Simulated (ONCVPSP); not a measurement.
# Building the ONCV potential for Ra (LDA (Perdew-Zunger), scalar-relativistic).

Input for ONCVPSP 4.0.1:

```
# ATOM AND REFERENCE CONFIGURATION
# atsym  z   nc   nv     iexc    psfile
  Ra 88.00   14    3        3      upf
#
#   n    l    f
    1    0    2.00
    2    0    2.00
    2    1    6.00
    3    0    2.00
    3    1    6.00
    3    2   10.00
    4    0    2.00
    4    1    6.00
    4    2   10.00
    4    3   14.00
    5    0    2.00
    5    1    6.00
    5    2   10.00
    6    0    2.00
    6    1    6.00
    7    0    1.00
    7    1    1.00
#
# PSEUDOPOTENTIAL AND OPTIMIZATION
# lmax
    2
#
#   l,   rc,      ep,       ncon, nbas, qcut
    0    3.65    0.00    3    6    1.50
    1    3.60    0.00    4    8    4.30
    2    3.00    0.40    3    8    2.70
#
# LOCAL POTENTIAL
# lloc, lpopt,  rc(5),   dvloc0
    4    5    2.65    6.00
#
# VANDERBILT-KLEINMAN-BYLANDER PROJECTORs
# l, nproj, debl
    0    2    1.10
    1    2    3.10
    2    2    3.40
#
# MODEL CORE CHARGE
# icmod, fcfact, rcfact
    1    0.70    0.00
#
# LOG DERIVATIVE ANALYSIS
# epsh1, epsh2, depsh
   -2.00    5.00    0.02
#
# OUTPUT GRID
# rlmax, drl
    6.00    0.01
#
# TEST CONFIGURATIONS
# ncnf
    4
# nvcnf
#   n    l    f
    3
    6    1    6.00
    7    0    2.00
    7    1    0.00
#
    3
    6    1    6.00
    7    0    1.00
    7    1    0.00
#
    3
    6    1    6.00
    7    0    0.00
    7    1    0.00
#
    3
    6    1    6.00
    7    0    0.00
    7    1    1.00
#
```

Command:

```bash
oncvpsp.x < Ra.dat > Ra.out
```

Resulting log (shortened: citation, most of the input echo, consistency checks and plot data are left out):

```
ONCVPSP  (Optimized Norm-Conservinng Vanderbilt PSeudopotential)
scalar-relativistic version 4.0.1

#   n    l    f        energy (Ha)
    1    0    2.00    -3.8280538E+03
    2    0    2.00    -7.0359611E+02
    2    1    6.00    -5.9279868E+02
    3    0    2.00    -1.7455560E+02
    3    1    6.00    -1.4344875E+02
    3    2   10.00    -1.1463144E+02
    4    0    2.00    -4.2832496E+01
    4    1    6.00    -3.2657302E+01
    4    2   10.00    -2.1810100E+01
    4    3   14.00    -1.0077483E+01
    5    0    2.00    -8.9657369E+00
    5    1    6.00    -5.9172164E+00
    5    2   10.00    -2.5966623E+00
    6    0    2.00    -1.3440333E+00
    6    1    6.00    -6.6302194E-01
    7    0    1.00    -1.5443160E-01
    7    1    1.00    -6.1169105E-02

Reference configufation results
  iterations    22
  all-electron total energy (Ha)   -2.49614511D+04

Begin loop to  construct optimized pseudo wave functions
and semi-local pseudopoentials for all angular momenta

   Wellstate for l =  0  n =  9
     eigenvalue =   0.9456
     asymptotic potential =   1.4456
     half-point radius =  6.9296

Calculating optimized projector #   1

 for l=   0

    Fraction of norm inside rc  0.293208
    Optimizing pswf for qcut=   1.50 a_B^-1,  ecut=   1.12 Ha
    Residual kinetic energy error=  1.92D-03 Ha

    Energy error per electron        Cutoff
         Ha          eV             Ha
         0.01000     0.27211        0.65
         0.00100     0.02721        1.67
         0.00010     0.00272        5.18
         0.00001     0.00027        8.03

Calculating optimized projector #   2

 for l=   0

    Fraction of norm inside rc  0.178312
    Optimizing pswf for qcut=   1.50 a_B^-1,  ecut=   1.12 Ha
    Residual kinetic energy error=  1.80D-01 Ha

    Energy error per electron        Cutoff
         Ha          eV             Ha
         0.01000     0.27211        3.23
         0.00100     0.02721        6.74
         0.00010     0.00272        8.68
         0.00001     0.00027       11.06

Calculating optimized projector #   1

 for l=   1

    Fraction of norm inside rc  0.966748
    Optimizing pswf for qcut=   4.30 a_B^-1,  ecut=   9.23 Ha
    Residual kinetic energy error=  2.83D-09 Ha

    Energy error per electron        Cutoff
         Ha          eV             Ha
         0.01000     0.27211        2.81
         0.00100     0.02721        3.83
         0.00010     0.00272        4.74
         0.00001     0.00027        5.49

Calculating optimized projector #   2

 for l=   1

    Fraction of norm inside rc  0.065977
    Optimizing pswf for qcut=   4.30 a_B^-1,  ecut=   9.23 Ha
    Residual kinetic energy error=  1.68D-08 Ha

    Energy error per electron        Cutoff
         Ha          eV             Ha
         0.01000     0.27211        1.83
         0.00100     0.02721        2.88
         0.00010     0.00272        3.69
         0.00001     0.00027        4.50

WARNING wellstate: moderately localized bound state found for n= 6 l=  2
WARNING scattering state with energy  0.05000000
WARNING will be used for the first projector

   Wellstate for l =  2  n =  7
     eigenvalue =   0.0500
     asymptotic potential =   0.5500
     half-point radius = 19.2338

   Wellstate for l =  2  n =  9
     eigenvalue =   3.4500
     asymptotic potential =   3.9500
     half-point radius =  4.6670

Calculating optimized projector #   1

 for l=   2

    Fraction of norm inside rc  0.099563
    Optimizing pswf for qcut=   2.70 a_B^-1,  ecut=   3.66 Ha
    Residual kinetic energy error=  1.12D-04 Ha

    Energy error per electron        Cutoff
         Ha          eV             Ha
         0.01000     0.27211        1.76
         0.00100     0.02721        2.79
         0.00010     0.00272        3.87
         0.00001     0.00027        7.92

Calculating optimized projector #   2

 for l=   2

    Fraction of norm inside rc  0.212005
    Optimizing pswf for qcut=   2.70 a_B^-1,  ecut=   3.66 Ha
    Residual kinetic energy error=  8.27D-01 Ha

    Energy error per electron        Cutoff
         Ha          eV             Ha
         0.01000     0.27211        6.47
         0.00100     0.02721        9.31
         0.00010     0.00272       13.88
         0.00001     0.00027       31.94

Construct Vanderbilt / Kleinmman-Bylander projectors

B matrix Hermiticity error, ll=   0
   1   2   -4.0534E-05

  Orthonormal projector coefficients  6.3720E+00  7.0943E-01

B matrix Hermiticity error, ll=   1
   1   2    2.3687E-05

  Orthonormal projector coefficients -3.8438E+00 -1.5196E+00

B matrix Hermiticity error, ll=   2
   1   2   -6.4955E-05

  Orthonormal projector coefficients -3.0047E+00 -1.2857E+00

Model core correction analysis
  based on d2Exc/dn_idn_j

d2excae - all-electron derivatives

   -1.858188D-02   -3.599805D-03   -9.503688D-04
   -3.599415D-03   -4.675468D-03   -8.666738D-04
   -9.503126D-04   -8.669818D-04   -2.076586D-04

d2excps - pseudofunction derivatives with no core correction

   -2.795270D-02   -4.674291D-03   -1.551564D-03
   -4.674118D-03   -5.076214D-03   -8.995064D-04
   -1.551718D-03   -8.998454D-04   -2.538209D-04

rms 2nd derivative error    3.179968E-03

Polynomial model core charge

d2excps - pseudofunction derivatives with core correction

   -1.774446D-02   -4.109439D-03   -9.254221D-04
   -4.109150D-03   -4.861511D-03   -8.583012D-04
   -9.254084D-04   -8.586095D-04   -2.069365D-04

rms 2nd derivative error    3.736947E-04

Pseudoatom total energy  -14.552085

Diagnostic tests using Vanderbilt-Kleinman-Bylander pseudopotentials
  1 or more projectors used as specified by nproj input data

   l    rcore       rmatch      e in        delta e   norm test  slope test

   0   3.6607681   3.7719170  -0.1544316   0.0000041   1.0000238   0.9996514
   0   3.6607681   3.7719170   0.9455684  -0.0000288   1.0001835   1.0001835

   1   3.6172311   3.7270581  -0.6630219  -0.0000001   1.0000731   1.0000711
   1   3.6172311   3.7270581  -0.0611691   0.0000003   1.0000101   1.0000090

   2   3.0049611   3.0961983   0.0500000  -0.0000183   1.0000353   1.0000353
   2   3.0049611   3.0961983   3.4500000   0.0000192   1.0001425   1.0001425

 Testing for bound ghosts
   n   l    E NL Schr. Eq   E Basis Diag.   E Cutoff

   1   0       -0.154427       -0.153477      9.29

   2   1       -0.663022       -0.662993     23.32
   3   1       -0.061169       -0.051430     23.32

   3   2       -0.086812       -0.082730     38.18

 Testing for highly-localized positive-energy ghosts
       l    <radius>/rc     E Basis Diag.   E Cutoff

       0        0.582881        6.871418      9.29  WARNING - GHOST(+)

       0        0.713692       10.886739      9.29  WARNING - GHOST(+)

Test configuration 0

   n   l     f        eae           eps        diff
   1   0  2.0000-3828.05377810
   2   0  2.0000 -703.59611031
   2   1  6.0000 -592.79868166
   3   0  2.0000 -174.55559957
   3   1  6.0000 -143.44874760
   3   2 10.0000 -114.63143507
   4   0  2.0000  -42.83249635
   4   1  6.0000  -32.65730166
   4   2 10.0000  -21.81009997
   4   3 14.0000  -10.07748328
   5   0  2.0000   -8.96573692
   5   1  6.0000   -5.91721640
   5   2 10.0000   -2.59666234
   6   0  2.0000   -1.34403332
   6   1  6.0000   -0.66302194   -0.66302205   -1.14D-07
   7   0  1.0000   -0.15443160   -0.15442746    4.14D-06
   7   1  1.0000   -0.06116911   -0.06116884    2.70D-07

    Total energies and differences
      AE_ref= -2.49614511D+04  AE_tst= -2.49614511D+04  dif=  0.00D+00
      PS_ref= -1.45520849D+01  PS_tst= -1.45520849D+01  dif=  1.16D-12
      PSP excitation error= -1.16D-12

Test configuration 1

   n   l     f        eae           eps        diff
   1   0  2.0000-3828.00160582
   2   0  2.0000 -703.54393300
   2   1  6.0000 -592.74653583
   3   0  2.0000 -174.50335451
   3   1  6.0000 -143.39650818
   3   2 10.0000 -114.57919440
   4   0  2.0000  -42.78026029
   4   1  6.0000  -32.60507498
   4   2 10.0000  -21.75788021
   4   3 14.0000  -10.02526438
   5   0  2.0000   -8.91368513
   5   1  6.0000   -5.86524381
   5   2 10.0000   -2.54485414
   6   0  2.0000   -1.29296806
   6   1  6.0000   -0.61379486   -0.61621986   -2.42D-03
   7   0  2.0000   -0.12586463   -0.12583978    2.49D-05

    Total energies and differences
      AE_ref= -2.49614511D+04  AE_tst= -2.49615409D+04  dif= -8.98D-02
      PS_ref= -1.45520849D+01  PS_tst= -1.46418414D+01  dif= -8.98D-02
      PSP excitation error= -8.47D-05

Test configuration 2

   n   l     f        eae           eps        diff
   1   0  2.0000-3828.21543532
   2   0  2.0000 -703.75762067
   2   1  6.0000 -592.96021052
   3   0  2.0000 -174.71700821
   3   1  6.0000 -143.61015713
   3   2 10.0000 -114.79284643
   4   0  2.0000  -42.99382599
   4   1  6.0000  -32.81862246
   4   2 10.0000  -21.97141240
   4   3 14.0000  -10.23878870
   5   0  2.0000   -9.12686862
   5   1  6.0000   -6.07828986
   5   2 10.0000   -2.75759930
   6   0  2.0000   -1.50412989
   6   1  6.0000   -0.82225474   -0.82291554   -6.61D-04
   7   0  1.0000   -0.29252125   -0.29241679    1.04D-04

    Total energies and differences
      AE_ref= -2.49614511D+04  AE_tst= -2.49613335D+04  dif=  1.18D-01
      PS_ref= -1.45520849D+01  PS_tst= -1.44343777D+01  dif=  1.18D-01
      PSP excitation error= -5.48D-05

Test configuration 3

   n   l     f        eae           eps        diff
   1   0  2.0000-3828.46437233
   2   0  2.0000 -704.00627738
   2   1  6.0000 -593.20884401
   3   0  2.0000 -174.96558893
   3   1  6.0000 -143.85872878
   3   2 10.0000 -115.04142473
   4   0  2.0000  -43.24222927
   4   1  6.0000  -33.06698999
   4   2 10.0000  -22.21975010
   4   3 14.0000  -10.48711084
   5   0  2.0000   -9.37452658
   5   1  6.0000   -6.32568434
   5   2 10.0000   -3.00442513
   6   0  2.0000   -1.74787888
   6   1  6.0000   -1.06083507   -1.05871765    2.12D-03

    Total energies and differences
      AE_ref= -2.49614511D+04  AE_tst= -2.49609529D+04  dif=  4.98D-01
      PS_ref= -1.45520849D+01  PS_tst= -1.40538300D+01  dif=  4.98D-01
      PSP excitation error= -2.86D-05

Test configuration 4

   n   l     f        eae           eps        diff
   1   0  2.0000-3828.26471446
   2   0  2.0000 -703.80692281
   2   1  6.0000 -593.00946617
   3   0  2.0000 -174.76641702
   3   1  6.0000 -143.65955787
   3   2 10.0000 -114.84224871
   4   0  2.0000  -43.04323069
   4   1  6.0000  -32.86801491
   4   2 10.0000  -22.02079603
   4   3 14.0000  -10.28817190
   5   0  2.0000   -9.17603532
   5   1  6.0000   -6.12735224
   5   2 10.0000   -2.80644589
   6   0  2.0000   -1.55193938
   6   1  6.0000   -0.86762446   -0.86513943    2.49D-03
   7   1  1.0000   -0.20071567   -0.20060331    1.12D-04

    Total energies and differences
      AE_ref= -2.49614511D+04  AE_tst= -2.49612164D+04  dif=  2.35D-01
      PS_ref= -1.45520849D+01  PS_tst= -1.43173265D+01  dif=  2.35D-01
      PSP excitation error= -6.44D-05
```

The run took about 6 s on one core of a shared server CPU.
